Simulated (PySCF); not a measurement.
A side-by-side comparison of computed properties.

First species: C6H4NP.
InChI=1S/C6H4NP/c8-5-6-2-1-3-7-4-6/h1-4H

Second species: C₄H₁₁PSSi.
Bonds: Si1–P2, P2–C3, C3–C4, C4–S5, S5–C6, C6–C7, P2–C7. Hydrogens: H8, H9, H10 on Si1; H11, H12 on C3; H13, H14 on C4; H15, H16 on C6; H17, H18 on C7.

Levels: B3LYP/def2-SVPD for HOMO energy, LUMO energy, HOMO–LUMO gap and static isotropic polarisability; TDDFT B3LYP/def2-SVPD for lowest singlet excitation; TDA B3LYP/def2-SVPD for lowest triplet excitation (Tamm–Dancoff). Geometries: GFN2-xTB. Each species is one conformer at its optimised geometry, gas phase, non-relativistic unless stated; the electronic structure was computed with PySCF and density fitting.

Question: Which has the higher HOMO–LUMO gap?

Answer: The second: 6.20 eV against 4.43 eV, a difference of 1.77 eV.

Question: Which of the two has the higher S1 energy, and by how much?

Answer: The second: 5.30 eV against 3.73 eV, a difference of 1.57 eV.

Question: Which has the higher T1 energy?

Answer: The second: 4.93 eV against 2.64 eV, a difference of 2.29 eV.

Question: Which of the two has the higher HOMO energy, and by how much?

Answer: The second: -6.21 eV against -6.81 eV, a difference of 0.60 eV.

Question: Which of the two has the higher LUMO energy, and by how much?

Answer: The second: -0.01 eV against -2.38 eV, a difference of 2.37 eV.

Question: Which of the two has the higher static isotropic polarisability, and by how much?

Answer: The second: 121.4 au against 108.4 au, a difference of 13.0 au.

On the first: S1 lies 0.70 eV below the HOMO–LUMO gap; its leading configuration is HOMO−1→LUMO, weight 0.89. No computed singlet falls in the visible range (750 to 380 nm, 1.65 to 3.26 eV); S1 lies 0.47 eV above its blue end.

On the second: No computed singlet falls in the visible range (750 to 380 nm, 1.65 to 3.26 eV); S1 lies 2.04 eV above its blue end. S1 lies 0.90 eV below the HOMO–LUMO gap.

Run times: of two timed runs behind this (TDDFT B3LYP/def2-SVPD; inputs of 12 to 18 atoms), the shorter took 27 s of wall time and the longer 1.9 min, on one thread of Arm Neoverse V2 (where recorded). Some hosts were shared, so the times are rough.
